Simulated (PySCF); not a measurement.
CH₂AlF₃O. Atoms are numbered in the order given.

```xyz
8

Al    -0.4597     0.8504     0.9013
C     -0.0595    -0.6186    -0.4235
F     -1.0950    -1.4955    -0.5474
F      1.0235    -1.3616    -0.0663
F      0.1923    -0.1519    -1.6754
H     -1.7962     0.8817     1.7326
O      0.7775     2.0077     1.0152
H      0.8228     2.7929     1.5716
```

The structure is a stationary point at TPSSh-D3(BJ)/def2-SVP. The structure was generated by enumeration; whether it is a known compound was not checked. One conformer was computed; it need not be the lowest.

The numbers are results of PBE/def2-TZVP in PySCF, not measurements.

ESP charges are fitted to the potential on shells at 1.4 to 2.0 van der Waals radii. Atomic charges (e):

| atom | IAO | Löwdin | meta-Löwdin | ESP fit | Mulliken |
|---|---|---|---|---|---|
| Al1 | 0.97 | 0.23 | 0.81 | 0.77 | 0.44 |
| C2 | 0.44 | -0.76 | 0.48 | ? | 0.24 |
| F3 | -0.27 | 0.18 | -0.26 | -0.22 | -0.15 |
| F4 | -0.27 | 0.18 | -0.26 | -0.17 | -0.14 |
| F5 | -0.27 | 0.19 | -0.26 | -0.17 | -0.14 |
| H6 | -0.21 | -0.10 | -0.14 | ? | -0.07 |
| O7 | -0.78 | -0.10 | -0.73 | -0.75 | -0.49 |
| H8 | 0.37 | 0.18 | 0.35 | ? | 0.31 |

Q: Complete the blanks. (Estimate from the structure and the level; the computed values follow.)

A: 
- C2, ESP fit: 0.35
- H6, ESP fit: -0.24
- H8, ESP fit: 0.42
